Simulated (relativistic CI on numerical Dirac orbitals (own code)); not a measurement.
## Line list: Electric-dipole lines, Cm⁵⁶⁺

Method of calculation: Dirac-Coulomb-Breit CI, KLI orbitals optimised for each configuration, model QED (radiative potential, 1s self-energy scaled to tabulated hydrogen-like ionisation energies), unscaled Slater integrals (own radial code, finite nucleus).

Configuration list (outside the closed core [Ar] 3d10): 4s2 4p6 4d4, 4s2 4p6 4d3 4f, 4s2 4p5 4d5, 4s2 4p5 4d4 4f, 4s 4p6 4d5, 4s 4p6 4d4 4f, 4s2 4p6 4d2 4f 5s, 4s2 4p6 4d3 5s, 4s2 4p6 4d3 5p, 4s2 4p6 4d3 5d, 4s2 4p5 4d4 5s, 4p6 4d5 4f, 4s2 4p6 4d3 5f, 4s 4p6 4d3 4f 5s, 4s2 4p6 4d2 5s 5p, 4s2 4p6 4d3 6s, 4s2 4p6 4d3 6p, 4p6 4d5 5p, 4p6 4d6, 4p5 4d7, 4p5 4d6 4f, 4s2 4p6 4d2 5s2, 4s2 4p6 4d 4f 5s2, 4s2 4p5 4d2 4f 5s2, 4s 4p6 4d2 4f 5s2. Double excitations out of closed p, d and f shells are left out; levels of such configurations are missing from the list, as are those of other unlisted configurations, and high levels can miss mixing partners. These lack a partner that the ground configuration has and come out too high: 4s2 4p5 4d4 5s.

| λ vac (Å) | Lower | Upper | A (s⁻¹) | gf | Branching (%) |
| --- | --- | --- | --- | --- | --- |
| 29.940 | 4s2 4p6 4d4 3F_4 [3] | 4s2 4p6 4d3 4f 3H°_4 [178] | 1.84e+12 | 2.22e+00 | 31.3 |
| 30.016 | 4s2 4p6 4d4 5D_2 [4] | 4s2 4p6 4d3 4f 3G°_3 [182] | 2.13e+12 | 2.02e+00 | 45.7 |
| 30.047 | 4s2 4p6 4d4 3P_0 [1] | 4s2 4p5 4d5 3D°_1 [68] | 5.81e+12 | 2.36e+00 | 98.9 |
| 30.118 | 4s2 4p6 4d4 5D_1 [2] | 4s2 4p6 4d3 4f 3D°_2 [151] | 2.77e+12 | 1.88e+00 | 51.8 |
| 30.229 | 4s2 4p6 4d4 3F_3 [5] | 4s2 4p6 4d3 4f 3H°_4 [178] | 3.86e+12 | 4.77e+00 | 65.8 |
| 30.233 | 4s2 4p6 4d4 3F_4 [3] | 4s2 4p5 4d5 3H°_4 [166] | 1.72e+12 | 2.12e+00 | 70.3 |
| 30.241 | 4s2 4p6 4d4 5D_1 [2] | 4s2 4p6 4d3 4f 3D°_1 [144] | 3.99e+12 | 1.64e+00 | 96.3 |
| 30.335 | 4s2 4p6 4d4 3H_4 [8] | 4s2 4p6 4d3 4f 3H°_4 [282] | 3.06e+12 | 3.79e+00 | 61.1 |
| 30.358 | 4s2 4p6 4d4 5D_3 [9] | 4s2 4p6 4d3 4f 5F°_3 [284] | 3.62e+12 | 3.51e+00 | 54.8 |
| 30.393 | 4s2 4p6 4d4 3F_4 [3] | 4s2 4p6 4d3 4f 3I°_5 [164] | 5.12e+12 | 7.80e+00 | 98.9 |
| 30.504 | 4s2 4p6 4d4 3H_4 [8] | 4s2 4p6 4d3 4f 3G°_5 [276] | 1.94e+12 | 2.97e+00 | 40.8 |
| 30.531 | 4s2 4p6 4d4 3H_5 [10] | 4s2 4p6 4d3 4f 3I°_6 [283] | 3.62e+12 | 6.58e+00 | 60.0 |
| 30.539 | 4s2 4p6 4d4 3F_4 [3] | 4s2 4p6 4d3 4f 3H°_4 [158] | 2.15e+12 | 2.71e+00 | 73.2 |
| 30.677 | 4s2 4p6 4d4 1I_6 [11] | 4s2 4p6 4d3 4f 3I°_6 [283] | 2.41e+12 | 4.42e+00 | 39.9 |
| 30.711 | 4s2 4p6 4d4 3G_4 [14] | 4s2 4p6 4d3 4f 3H°_5 [289] | 3.85e+12 | 5.99e+00 | 69.9 |
| 30.718 | 4s2 4p6 4d4 3F_3 [13] | 4s2 4p6 4d3 4f 3H°_4 [288] | 2.74e+12 | 3.49e+00 | 52.5 |
| 30.742 | 4s2 4p6 4d4 3H_5 [10] | 4s2 4p6 4d3 4f 3G°_5 [276] | 2.32e+12 | 3.62e+00 | 48.9 |
| 30.801 | 4s2 4p6 4d4 1I_6 [11] | 4s2 4p6 4d3 4f 3I°_7 [279] | 4.85e+12 | 1.03e+01 | 99.1 |
| 31.252 | 4s2 4p6 4d4 3F_4 [17] | 4s2 4p6 4d3 4f 3F°_4 [303] | 3.59e+12 | 4.73e+00 | 69.3 |
| 31.705 | 4s2 4p6 4d4 3H_6 [24] | 4s2 4p6 4d3 4f 3I°_7 [351] | 3.50e+12 | 7.90e+00 | 100.0 |

Terms are leading LS components. Brackets give the number of a level in order of energy, since labels repeat. The list gives strong lines, with weight on those to low levels, without lines whose two gauges differ by over a factor of 2.5, among the lowest 400 of 8791 levels, so that lines to higher ones, which can be the strongest, are missing. Levels whose partners in the same complex of configurations lie outside the list can be far off, and so can their lines. Rates are taken at the computed energies, electric ones in the length gauge.

At this charge energies of transitions that change n are usually good to better than 1 %, and those within a shell (Δn = 0) to a few per cent.

LS names give the leading component of a level, which can be under half, so a name can repeat, a term be missing and a line seem to break the LS rules.

Time and hardware: the run behind this took 8 s (wall time) on one thread of Intel Xeon 6975P-C (Granite Rapids). The host was shared with other jobs.
